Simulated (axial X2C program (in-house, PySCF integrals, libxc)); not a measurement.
## Spin–orbit effects down a group: molecules with H, PBE

All values come from calculations with an in-house relativistic program for diatomic molecules, spin-free (one-electron X2C) or two-component (2c: spin–orbit coupling with atomic mean-field Coulomb and Gaunt terms, which also bring small scalar terms), in Dyall basis sets with cores contracted in-house; open shells are unrestricted.

Basis sets: Bh dyall-v3z, H dyall-v3z, Re dyall-cv3z, Tc dyall-cv3z.

```csv
molecule,spin-free state,Re (Å),ωe (cm⁻¹),De (eV),2c state,Re 2c (Å),ωe 2c (cm⁻¹),De 2c (eV)
TcH,"M_S = 2, Λ = 1",1.642,1883.5,2.60,Ω = 3,1.643,1878.4,2.65
ReH,"M_S = 2, Λ = 0",1.633,2103.1,2.44,Ω = 2,1.634,2092.0,2.39
BhH,"M_S = 2, Λ = 0",1.691,2079.8,2.27,Ω = 2,1.694,2038.8,2.11
```

Question: Work out the shifts from the spin-free to the two-component result.

Answer: 

```tsv
molecule	2c state	ΔRe (Å)	Δωe (cm⁻¹)	ΔDe (eV)
TcH	Ω = 3	0.001	-5.1	0.05
ReH	Ω = 2	0.001	-11.1	-0.05
BhH	Ω = 2	0.003	-41.0	-0.16
```

Shifts of one unit in the last digit are rounding.

Each entry is the lowest single determinant of a limited PBE0 search at one distance. De goes to single-determinant-based atoms at the same level (for ions the charge split of lowest energy) and is withheld (n/a) where an atom does not fit its ground term or J level. Main or longest-lived isotopes. One determinant is a doubtful description, or other states lie close, for TcH, ReH, BhH; these need not be ground states, and all values refer to the states named. Some open-shell Ω = 0 determinants are out of reach, so the Ω given for TcH, ReH, BhH need not be the lowest component. With several unpaired electrons the Ω given is that of one determinant, not necessarily of the lowest component. The functionals have no current term, which raises determinants with orbital currents.

Time and hardware: 6 timed runs behind this (inputs of 2 atoms) took 2.2 to 5.9 s of wall time each (median 5.1 s), on one thread of Arm Neoverse V1 or Arm Neoverse V2 (where recorded). Some hosts were shared with other jobs.
